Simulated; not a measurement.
## A rate constant, worked out

An elementary step of CH6BNS, singlet (CH₆BNS ([CH3][NH][BH][SH]) → CH₄BN ([BH][N][CH3]) + H₂S; B–S, N–H broken or loosened, S–H formed or tightened). The start structure is the reactant molecule, and the electronic barrier above it is 2.842 eV by CCSD(T) at an estimated basis limit (MP2 extrapolated from triple and quadruple zeta, plus CCSD(T) − MP2 in triple zeta). Program: an electronic-structure code. Basis: def2-TZVPP and def2-QZVPP. Cores are frozen in the correlated methods. Extrapolation: Hartree–Fock as exp(−7.88 √X), correlation as X^−2.97. Harmonic wavenumbers at PBE0-D4/def2-TZVP, in cm⁻¹:

Start: 146, 180, 226, 303, 386, 648, 747, 859, 859, 1005, 1100, 1148, 1175, 1321, 1454, 1485, 1492, 1563, 2631, 2740, 3032, 3085, 3145, 3612.

Saddle: 581i, 156, 201, 214, 337, 384, 551, 619, 791, 941, 1011, 1115, 1129, 1146, 1433, 1481, 1485, 1565, 2063, 2658, 2686, 2993, 3056, 3068.

Task: Work out the transition-state-theory rate constant at 500 K from these numbers alone (harmonic vibrations; rotation, path degeneracy and anharmonicity left out), and the Wigner tunnelling factor. Use 1 cm⁻¹ = 1.2398 × 10⁻⁴ eV and k_B = 8.617 × 10⁻⁵ eV/K.

Result: Zero-point energies, half the sums: start 34342/2 cm⁻¹ = 2.1289 eV; saddle, real modes only, 31083/2 cm⁻¹ = 1.9269 eV.
Barrier with zero-point energy: 2.842 + 1.9269 − 2.1289 = 2.6400 eV.
k_BT = 0.04309 eV, so the barrier is 61.27 k_BT.
Vibrational partition functions from the zero-point level, ln q = −Σ ln(1 − exp(−hν/k_BT)): start 4.374, saddle 4.321.
k = (k_BT/h) exp(ln q‡ − ln q) exp(−E0/k_BT), with log₁₀(k_BT/h in s⁻¹) = 13.02: log₁₀ k = 13.02 + (-0.053 − 61.27)/2.3026 = -13.61, so k ≈ 2 × 10^(-14) s⁻¹.
Wigner factor: 1 + (hν‡/k_BT)²/24 = 1 + (1.67)²/24 = 1.12. A change of 1 kcal/mol (0.043 eV) in the barrier would change k by a factor of 2.7 at this temperature.

The T1 diagnostic stays at or below 0.015.

Labels in which every atom is bracketed show which atoms are joined, not bond orders.

For scale, one of the runs: CCSD(T)/def2-TZVPP, 219 basis functions, launched by `dft run in.yaml --threads 4 --pin off --events-out ev --progress --plain --max-ram 9574MiB`. The run took 62 s on 4 CPU threads of an Arm Neoverse V1 (shared host), with 3.3 GiB of host memory at its peak.
